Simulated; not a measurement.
The numbers below are computed, except where a source is named.
Md6+, configuration [Rn] 5f9 (the NIST ground configuration).

Level of theory: scalar-relativistic Kohn-Sham, BLYP, spin-polarised, spherical densities, finite nucleus; open shells are filled with parallel spins first (spin-orbit coupling, left out, can overturn this in heavy ions); Fermi nuclear charge, rms radius 5.89 fm (estimated from 0.836 A^(1/3) + 0.57 fm) (a radial shooting solver on a logarithmic mesh with Libxc functionals).

Energy parts (eV):
part                       energy
total                  -968763.08
kinetic                1190388.88
electron-nucleus      -2491193.98
Hartree                 347248.97
exchange-correlation    -15206.95

Orbitals (lengths in bohr, moments of r in powers of bohr):
| orbital | occ. | eigenvalue (eV) | <r^4> |
|---|---|---|---|
| 1s down | 1 | -146311.1 | 1.170e-07 |
| 1s up | 1 | -146311.1 | 1.170e-07 |
| 2s up | 1 | -28463.45 | 0.00001524 |
| 2s down | 1 | -28463.42 | 0.00001524 |
| 2p up | 3 | -22791.11 | 0.00001546 |
| 2p down | 3 | -22791.08 | 0.00001546 |
| 3s up | 1 | -7461.674 | 0.0005362 |
| 3s down | 1 | -7460.787 | 0.0005361 |
| 3p up | 3 | -5919.814 | 0.0006936 |
| 3p down | 3 | -5918.864 | 0.0006935 |
| 3d up | 5 | -4769.752 | 0.0005439 |
| 3d down | 5 | -4768.996 | 0.0005438 |
| 4s up | 1 | -2065.316 | 0.01034 |
| 4s down | 1 | -2064.752 | 0.01034 |
| 4p up | 3 | -1563.531 | 0.01517 |
| 4p down | 3 | -1563.064 | 0.01516 |
| 4d up | 5 | -1125.381 | 0.01860 |
| 4d down | 5 | -1124.854 | 0.01857 |
| 4f up | 7 | -685.3827 | 0.01863 |
| 4f down | 7 | -684.5390 | 0.01858 |
| 5s up | 1 | -546.3005 | 0.1653 |
| 5s down | 1 | -543.6877 | 0.1642 |
| 5p up | 3 | -384.4090 | 0.2798 |
| 5p down | 3 | -381.1430 | 0.2783 |
| 5d up | 5 | -232.6146 | 0.5134 |
| 5d down | 5 | -228.9705 | 0.5138 |
| 6s up | 1 | -143.9160 | 3.180 |
| 6s down | 1 | -141.1418 | 3.273 |
| 6p up | 3 | -101.2501 | 6.811 |
| 6p down | 3 | -99.3161 | 7.091 |
| 5f up | 7 | -91.6973 | 1.846 |
| 5f down | 2 | -88.2138 | 1.957 |

The highest occupied level is 5f down at -88.214 eV. For comparison, the ionisation energy in NIST's Atomic Spectra Database is 96 eV (theoretical). In exact Kohn-Sham theory the highest level is minus the ionisation energy, but local and semilocal functionals leave it too shallow, through self-interaction and a potential that decays too fast; potentials with the right tail come closer. Spin moment in Bohr magnetons: 5. The electron density at the nucleus is 1.497e+07 e/bohr^3 (large components only). Summed over all electrons, <r^2> = 38.62 bohr^2, which gives a Langevin (diamagnetic) susceptibility term of -30.6 x 10^-6 cm^3/mol.

The calculation behind this needed 0.35 s of wall time on one thread (processor not recorded).
